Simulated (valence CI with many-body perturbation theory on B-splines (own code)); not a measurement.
**Mt103+: E2, M1, M2 decay**

Calculated by valence CI with perturbative core correlation (CI+MBPT): four valence electrons over a frozen Dirac-Fock core [He], radial functions for each j: 11 s, 11 p, 10 d, 8 f, 5 g, 2 h, with the one-electron correlation potential Σ1, the two-electron term Σ2, the three-electron term Σ3, Breit, model QED; selected CI, second order for the rest, scaled by the run's own slope (own B-spline code, finite nucleus).

The last digits are not significant, and no measured levels were compared; by estimate large intervals hold to a few tenths of a per cent, small ones and those within an open d or f shell to about a per cent. Among the levels kept, up to 1400 cm⁻¹ of a level comes from second order outside the variational space, and about a tenth of that is noise between levels of different J, which matters for small intervals.

Lines 1 to 50 of 94 in falling wavelength, among levels below 41829 eV, chosen from the decays that carry over 1 % of a level's rate. Wavelengths and rates use the calculated energies. Electric multipoles are in the length gauge with retardation, E1 and E2 with the static RPA response of the core. M1 uses the relativistic operator with retardation. Weak lines are less certain than strong ones. Lines between different terms over intervals too small for the method are left out, as are lines whose strength nearly cancels. The highest levels of a list are the least certain.

Levels are named by their leading jj configuration (3d3/2^4 stands for four electrons in 3d with j = 3/2), which in mixed levels can hold well under half, so a name can repeat and another be missing. Letters in brackets count levels of one name in rising energy.

```csv
λ vac (nm),Upper,Lower,Type,A (s⁻¹),Branch %
0.1290,(2s 2p1/2 2p3/2 3p3/2) J=3 [a],(2s 2p1/2^2 3p3/2) J=2,M1,4.03e+12,2.0
0.1290,(2s 2p1/2 2p3/2^2) J=2 [a],(2s 2p1/2^2 2p3/2) J=2,M1,5.35e+12,2.4
0.1287,(2s^2 2p1/2 2p3/2) J=1,(2s^2 2p1/2^2) J=0,M1,4.63e+12,100.0
0.1286,(2s^2 2p1/2 2p3/2) J=2,(2s^2 2p1/2^2) J=0,E2,1.47e+11,100.0
0.1274,(2s^2 2p3/2 3p1/2) J=1,(2s^2 2p1/2 3p1/2) J=0,M1,2.35e+12,2.8
0.1272,(2s^2 2p3/2^2) J=2,(2s^2 2p1/2 2p3/2) J=2,M1,3.56e+12,23.2
0.1272,(2s^2 2p3/2^2) J=2,(2s^2 2p1/2 2p3/2) J=2,E2,2.69e+11,1.8
0.1271,(2s^2 2p3/2^2) J=2,(2s^2 2p1/2 2p3/2) J=1,M1,3.53e+12,23.0
0.1267,(2s^2 2p3/2 3p3/2) J=1,(2s^2 2p1/2 3p3/2) J=1,M1,2.99e+12,1.8
0.1267,(2s^2 2p3/2 3p3/2) J=3,(2s^2 2p1/2 3p3/2) J=2,M1,3.60e+12,2.1
0.1266,(2s^2 2p3/2 3d5/2) J=4,(2s^2 2p1/2 3d5/2) J=3,M1,3.59e+12,20.6
0.1261,(2s^2 2p3/2 3p3/2) J=2,(2s^2 2p1/2 3p3/2) J=1,M1,1.80e+12,1.0
0.1260,(2s^2 2p3/2 3p3/2) J=2,(2s^2 2p1/2 3p3/2) J=2,M1,1.81e+12,1.1
0.1260,(2s^2 2p3/2 3p1/2) J=2,(2s^2 2p1/2 3p1/2) J=1,M1,3.59e+12,4.3
0.1259,(2s^2 2p3/2 3p1/2) J=1,(2s^2 2p1/2 3p1/2) J=1,M1,1.18e+12,1.4
0.1257,(2s^2 2p3/2^2) J=0,(2s^2 2p1/2 2p3/2) J=2,E2,4.04e+11,2.6
0.1256,(2s^2 2p3/2^2) J=0,(2s^2 2p1/2 2p3/2) J=1,M1,7.28e+12,46.0
0.1254,(2s^2 2p3/2 3p3/2) J=0,(2s^2 2p1/2 3p3/2) J=1,M1,3.63e+12,1.8
0.1217,(2s 2p1/2^2 2p3/2) J=2,(2s^2 2p1/2^2) J=0,M2,3.76e+10,36.2
0.1140,(2s^2 2p1/2 4f5/2) J=3,(2s^2 2p1/2 3p1/2) J=1,E2,1.75e+13,1.0
0.06708,(2s 2p1/2^2 3p1/2) J=0,(2s 2p1/2^2 2p3/2) J=1,M1,3.87e+12,10.2
0.06662,(2s^2 2p3/2 3p1/2) J=2,(2s^2 2p3/2^2) J=0,E2,4.93e+12,5.9
0.06661,(2s^2 2p3/2 3p1/2) J=1,(2s^2 2p3/2^2) J=0,M1,1.27e+12,1.5
0.06655,(2s^2 2p1/2 3p1/2) J=1,(2s^2 2p1/2 2p3/2) J=2,E2,1.27e+13,40.8
0.06655,(2s^2 2p1/2 3p1/2) J=1,(2s^2 2p1/2 2p3/2) J=2,M1,3.29e+12,10.5
0.06651,(2s^2 2p1/2 3p1/2) J=1,(2s^2 2p1/2 2p3/2) J=1,E2,1.28e+13,40.8
0.06651,(2s^2 2p1/2 3p1/2) J=1,(2s^2 2p1/2 2p3/2) J=1,M1,6.63e+11,2.1
0.06651,(2s 2p1/2^2 3p1/2) J=0,(2s 2p1/2^2 2p3/2) J=2,E2,2.55e+13,67.4
0.06620,(2s^2 2p3/2 3p1/2) J=2,(2s^2 2p3/2^2) J=2,E2,1.78e+13,21.3
0.06620,(2s^2 2p3/2 3p1/2) J=2,(2s^2 2p3/2^2) J=2,M1,1.96e+12,2.3
0.06620,(2s^2 2p3/2 3p1/2) J=1,(2s^2 2p3/2^2) J=2,E2,1.26e+13,14.9
0.06620,(2s^2 2p3/2 3p1/2) J=1,(2s^2 2p3/2^2) J=2,M1,3.23e+12,3.8
0.06614,(2s^2 2p1/2 3p1/2) J=0,(2s^2 2p1/2 2p3/2) J=2,E2,2.55e+13,39.3
0.06611,(2s^2 2p1/2 3p1/2) J=0,(2s^2 2p1/2 2p3/2) J=1,M1,3.82e+12,5.9
0.05807,(2s 2p1/2^2 3p3/2) J=2,(2s 2p1/2^2 2p3/2) J=1,E2,4.48e+12,2.6
0.05767,(2s 2p1/2 2p3/2 3p3/2) J=4,(2s 2p1/2 2p3/2^2) J=3,E2,1.03e+13,7.7
0.05767,(2s^2 2p3/2 3p3/2) J=2,(2s^2 2p3/2^2) J=0,E2,6.29e+12,3.7
0.05766,(2s 2p1/2 2p3/2 3p3/2) J=3 [a],(2s 2p1/2 2p3/2^2) J=2 [a],E2,1.02e+13,5.1
0.05765,(2s 2p1/2^2 3p3/2) J=2,(2s 2p1/2^2 2p3/2) J=2,E2,1.09e+13,6.2
0.05764,(2s 2p1/2 2p3/2 3p3/2) J=0 [b],(2s 2p1/2 2p3/2^2) J=2 [b],E2,1.83e+13,1.8
0.05761,(2s 2p1/2 2p3/2 3p3/2) J=1 [d],(2s 2p1/2 2p3/2^2) J=2 [b],E2,1.02e+13,1.0
0.05760,(2s^2 2p1/2 3p3/2) J=2,(2s^2 2p1/2 2p3/2) J=2,E2,1.09e+13,7.7
0.05759,(2s^2 2p1/2 3p3/2) J=1,(2s^2 2p1/2 2p3/2) J=2,E2,7.81e+12,6.0
0.05757,(2s^2 2p1/2 3p3/2) J=2,(2s^2 2p1/2 2p3/2) J=1,E2,4.71e+12,3.3
0.05756,(2s^2 2p1/2 3p3/2) J=1,(2s^2 2p1/2 2p3/2) J=1,E2,7.87e+12,6.1
0.05751,(2s^2 2p3/2 3p3/2) J=3,(2s^2 2p3/2^2) J=2,E2,1.26e+13,7.4
0.05750,(2s^2 2p3/2 3p3/2) J=1,(2s^2 2p3/2^2) J=2,E2,1.25e+13,7.4
0.05746,(2s 2p1/2 2p3/2 3p3/2) J=0 [a],(2s 2p1/2 2p3/2^2) J=2 [a],E2,2.06e+13,1.4
0.05723,(2s^2 2p3/2 3p3/2) J=0,(2s^2 2p3/2^2) J=2,E2,3.17e+13,15.8
0.05563,(2s^2 2p3/2 3d5/2) J=4,(2s^2 2p3/2^2) J=2,M2,1.95e+12,11.2
```

Run time: the run behind this took 1.7 min on one thread of Arm Neoverse V1. The host was shared with other jobs.
